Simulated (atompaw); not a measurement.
**Scattering properties, PAW (atompaw) potential for Np**

atompaw 4.2.0.5 input, output lines left out:

```
Np 93
GGA-PBE scalarrelativistic loggrid 2001 logderivrange -2 5 176
7 7 6 5 0 0
7 0 1.5
7 1 0.5
6 2 1
5 3 4
0 0 0
c
c
c
c
c
c
v
c
c
c
c
c
v
c
c
c
v
c
v
3
3.00 2.50 2.55 1.65
y
0.05
n
y
0.8
n
y
0.15
n
y
1
n
custom polynom gramschmidtortho besselshape
bessel
3.00
3.00
3.00
3.00
3.00
3.00
3.00
1.40
```

The phase is arctan(r·u′/u) with u = r·R(r), unwrapped; energies in Ry, scanned from -2 to 5 Ry. A pole is an energy at which the radial function vanishes at the test radius. The pseudo phase is shifted by a multiple of π to meet the all-electron one at the reference energy, and phase errors are pseudo minus all-electron; the curves can meet again beyond the range given. Levels narrower than the energy grid can be missing from the lists of poles.

Problem. For each channel, where are the poles, and over which energies does the pseudopotential scatter like the atom?

Solution.

| channel | radius (bohr) | reference energy (Ry) | poles, all-electron | poles, pseudo | unbroken range about the reference energy with phases within 0.05 rad | phase error 1 Ry above the reference energy (rad) |
| --- | --- | --- | --- | --- | --- | --- |
| s | 3.02 | -0.35 | 2.29 | -1.10, 2.39 | -1.0 to 4.3 | +0.001 |
| p | 3.02 | -0.11 | -1.60, 4.08 | -1.61, 4.01 | above -1.8 | +0.000 |
| d | 3.02 | -0.21 | 0.77 | 0.77 | the whole range | -0.000 |
| f | 3.02 | -0.37 | -0.27, 3.80 | -0.27, 4.19 | below 4.5 | +0.001 |

Note: ghost states, extra bound levels that the all-electron valence spectrum of the same l lacks: p at -24.9 eV, s at -15.0 eV. A true bound ghost makes a file unfit for plane-wave use.

Phases in the f channel:

| E (Ry) | all-electron | pseudo |
| --- | --- | --- |
| -2.00 | 1.355 | 1.356 |
| -1.52 | 1.325 | 1.327 |
| -1.04 | 1.272 | 1.274 |
| -0.56 | 1.004 | 1.007 |
| -0.08 | -1.751 | -1.750 |
| 0.40 | -1.904 | -1.903 |
| 0.88 | -2.089 | -2.089 |
| 1.36 | -2.592 | -2.588 |
| 1.84 | -3.812 | -3.784 |
| 2.32 | -4.369 | -4.344 |
| 2.80 | -4.554 | -4.530 |
| 3.28 | -4.647 | -4.621 |
| 3.76 | -4.708 | -4.676 |
| 4.24 | -4.758 | -4.716 |
| 4.72 | -4.806 | -4.748 |

The phases are scanned on a grid, which can step over a narrow ghost, so a range of agreement may be shorter than given.

Timing: the atompaw run behind this took 10 s (wall time) on one thread (processor not recorded).
